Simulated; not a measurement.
Program: an electronic-structure code. Geometries: PBE0-D4/def2-TZVP. ΔE: electronic, gas phase. CCSD(T)/CBS adds triple-zeta CCSD(T) − MP2 to the extrapolated MP2 energy (def2 sets, frozen cores). This one scheme is used for every species, atoms too. DFT in def2-TZVPP. B3LYP here is the variant with VWN-RPA as its local correlation; programs differ in this. HSE06 is defined as in plane-wave codes. No spin–orbit coupling; open shells (•) take unrestricted orbitals. Spin–orbit coupling would lower the free atoms: a little for C, Cl, F, S, Si. One conformer a species, not always the lowest.

Consider the atomization: `CC(=S)[SiH](F)Cl` → 2 C• + Cl• + F• + 4 H• + S• + Si•.

```
             level  ΔE (kcal/mol)  difference from CCSD(T)/CBS
       LDA (SPW92)         1048.4                        134.8
            PBE-D4          932.8                         19.2
         revPBE-D4          909.4                         -4.2
           BLYP-D4          907.9                         -5.7
         r2SCAN-D4          917.3                          3.7
            B97M-V          918.7                          5.1
           PBE0-D4          914.5                          0.9
          B3LYP-D4          907.4                         -6.2
        r2SCANh-D4          910.4                         -3.2
          HSE06-D4          915.2                          1.6
          BHLYP-D4          880.3                        -33.3
      CAM-B3LYP-D4          910.1                         -3.5
           ωB97X-V          914.7                          1.1
           ωB97M-V          916.5                          2.9
            B2PLYP          899.9                        -13.7
          PBE-QIDH          908.7                         -4.9
               PBE          925.7                         12.1
            revPBE          889.8                        -23.8
              BLYP          892.6                        -21.0
            r2SCAN          915.6                          2.0
              PBE0          908.4                         -5.2
             B3LYP          895.9                        -17.7
           r2SCANh          908.5                         -5.1
           r2SCAN0          898.4                        -15.2
             HSE06          909.5                         -4.1
             BHLYP          871.1                        -42.5
         CAM-B3LYP          903.8                         -9.8
           LC-ωPBE          903.2                        -10.4
       HF/def2-SVP          660.2                       -253.4
      MP2/def2-SVP          870.8                        -42.8
     CCSD/def2-SVP          839.5                        -74.1
  CCSD(T)/def2-SVP          851.7                        -61.9
     HF/def2-TZVPP          665.0                       -248.6
    MP2/def2-TZVPP          911.5                         -2.1
SCS-MP2/def2-TZVPP          899.3                        -14.3
   CCSD/def2-TZVPP          869.0                        -44.6
CCSD(T)/def2-TZVPP          886.4                        -27.2
    MP2/def2-QZVPP          927.7                         14.1
     MP2/CBS(def2)          938.7                         25.1
    CCSD/CBS(def2)          896.2                        -17.4
       CCSD(T)/CBS          913.6                            0
```

Task: What do rigid-rotor, harmonic-oscillator terms from PBE0-D4/def2-TZVP frequencies (298.15 K, 1 bar) make of the CCSD(T)/CBS value? (Estimate.)

Result: the program gave: ΔZPE = -36.5 kcal/mol, ΔH = +886.3 kcal/mol, ΔS = 1057 J/(mol·K), ΔG = +811.0 kcal/mol. Open shells count their whole term as degenerate. Modes under 50 cm⁻¹ make the entropy rough.

Largest T1 diagnostic among the species: 0.014.

Leaving LDA and LC-ωPBE aside and taking each functional with its dispersion term where it has one, the values spread over 52.5 kcal/mol, from BHLYP-D4 to PBE-D4. LDA lies +122.7 kcal/mol from PBE without D4, its usual overbinding. From PBE to PBE0 (25 % exact exchange), in def2-TZVPP and without D4, ΔE moves by −17.3 kcal/mol: exact exchange takes away binding that semilocal exchange gives to molecules. In def2-TZVPP, CCSD(T) changes the Hartree–Fock value by +221.4 kcal/mol (the triples alone add +17.4 kcal/mol) and MP2 changes it by +246.5 kcal/mol; breaking electron pairs costs correlation energy, which Hartree–Fock lacks.

For atomizations the MP2-based limit and the directly extrapolated one differ by several kJ/mol either way, and by 10 to 25 for some Ge, Se and Sn compounds, so smaller differences from it don't rank the levels.

Wall-clock times of runs on species here (10 atoms): revPBE-D4/def2-TZVPP single point, 9 s; PBE-D4/def2-TZVPP single point, 12 s; r2SCAN-D4/def2-TZVPP single point, 16 s; CCSD(T)/def2-SVP single point, 18 s; MP2/def2-QZVPP single point, 83 s; PBE0-D4/def2-TZVP vibrational analysis, 8 min. They ran on 4 threads (processor not recorded). The program was a development build.
